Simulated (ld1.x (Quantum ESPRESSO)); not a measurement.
**Ra: excitation energies, all-electron against TM**

ld1.x (Quantum ESPRESSO) 7.5 input, shortened:

```
&input
   title='Ra', zed=88., rel=2, dft='PZ', iswitch=3,
   config='[Rn] 6d0 7s2 7p0', rel_dist='average'
 /
 &inputp
   pseudotype=2, tm=.true., lloc=2,
   nlcc=.true.
 /
3
7S  1  0   2.00   0.00  4.00  4.00  0.0
7P  2  1   0.00   0.00  4.20  4.20  0.0
6D  3  2   0.00   0.00  4.20  4.20  0.0
 &test
   configts(1)='6d0 7s2 7p0'
 /
```

Open shells are filled in proportion to 2j + 1 (rel_dist='average').

Energies are relative to the spin-unpolarised reference configuration 6d0 7s2 7p0; without spin polarisation the order of configurations can differ from experiment. Not all tests gave a result: 4 of 7 tests not solved or not reliable. Left out of the table: 6d0 7s1 7p0 (solver errors, printed error -1.7 eV); 6d0 7s1.5 7p0 (solver errors, printed error -5.4 eV); 6d0 7s1 7p1 (solver errors, printed error -13.7 eV); 6d0 7s0 7p1 (solver errors, printed error -753 meV). The d channel is local and has no spin–orbit splitting in the pseudo-atom. The frozen-core shift is the all-electron ΔE with the core orbitals held at their reference shape minus the fully relaxed ΔE.

```csv
valence configuration,charge,ΔE all-electron (eV),error AE − PS (meV),frozen-core shift (meV)
6d0 7s0 7p2,0,4.974,+98,+38
6d1 7s0 7p0,+1,7.321,-20,+5.1
6d0.5 7s1.5 7p0,0,0.998,-6.3,+1.2
```

Levels in the configuration 6d0 7s0 7p2:

```tsv
level	all-electron (eV)	pseudo (eV)
7p j=1/2	-2.480	-2.299
7p j=3/2	-1.976	-1.861
```

Note: ghost state, extra bound levels that the all-electron valence spectrum of the same l lacks: s at -5.6 eV. A true bound ghost makes a file unfit for plane-wave use.

Timing: the calculation behind this took 4.5 s (wall time) on one thread (processor not recorded).
